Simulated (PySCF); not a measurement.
Someone meant to run HF/aug-cc-pVDZ, TDA (PySCF) on Br (SMILES [Br+]), charge +1, triplet.

The PySCF input:
```python
from pyscf import gto, scf, tdscf

mol = gto.Mole()
mol.atom = '''
    Br    0.00000000    0.00000000    0.00000000
'''
mol.basis = 'aug-cc-pvdz'
mol.charge = 1
mol.spin = 2
mol.verbose = 3
mol.build()

mf = scf.UHF(mol)
mf.kernel()
td = mf.TDA()
td.nstates = 5
td.max_cycle = 1
td.kernel()
td.analyze()
```

What the program printed (banner, timings and long lists left out):

```
converged SCF energy = -2571.97293906516  <S^2> = 2.0067994  2S+1 = 3.0045295
TD-SCF states [0, 1, 2, 3, 4] not converged.
Excitation energies (eV)
[ 0.60978399  0.60978399 12.1842923  13.10578366 14.40874447]

** Excitation energies and oscillator strengths **
Excited State   1:      0.60978 eV   2033.25 nm  f=0.0000
Excited State   2:      0.60978 eV   2033.25 nm  f=0.0000
Excited State   3:     12.18429 eV    101.76 nm  f=0.0591
Excited State   4:     13.10578 eV     94.60 nm  f=0.1232
Excited State   5:     14.40874 eV     86.05 nm  f=0.0000
```

Diagnose this run.

td.max_cycle is too small. The run doesn't converge: `TD-SCF states [0, 1, 2, 3, 4] not converged.`. Mend: leave the default.
```diff
 td.nstates = 5
-td.max_cycle = 1
 td.kernel()
```
The SCF had already converged and stays at -2571.97294 Eh. In the mended run the TDA roots converge too, to 0.234 (twice), 11.888, 12.896 and 13.996 eV. The lowest pair is no real excitation: it is the other two components of the ³P ground term, split off by the symmetry-broken UHF reference.
